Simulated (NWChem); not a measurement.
System: GaH$_{2}$OF$_{3}$; SMILES of its parts O.[F][Ga]([F])[F]

```xyz
7

Ga    -0.1425    -0.1702     0.0000
F     -0.7946     0.4613     1.4994
F      0.5482    -1.7665     0.0000
F     -0.7946     0.4613    -1.4994
O      1.4012     1.1739     0.0000
H      1.2882     1.7399    -0.7792
H      1.2882     1.7399     0.7792
```
Atoms are numbered in this order, from 1.

Results from NWChem. Pople sets run with spherical d functions. The geometry was optimised at PBE0/def2-SVP. Total energies compare along this basis series because the functional is fixed.

| level | basis functions | energy (Ha) | highest occupied level (eV) | orbital gap (eV) | dipole (D) |
|---|---|---|---|---|---|
| TPSS/3-21G | 62 | -2289.4775 | -7.36 | 6.16 | 4.93 |
| TPSS/6-31G* | 92 | -2300.6654 | (withheld) | (withheld) | 4.70 |
| TPSS/6-311G** | 128 | -2301.0485 | -8.68 | 6.81 | 4.73 |

Q: What belongs in the gaps?

A: 
- TPSS/6-31G*, highest occupied level (eV): -8.30
- TPSS/6-31G*, orbital gap (eV): 6.63
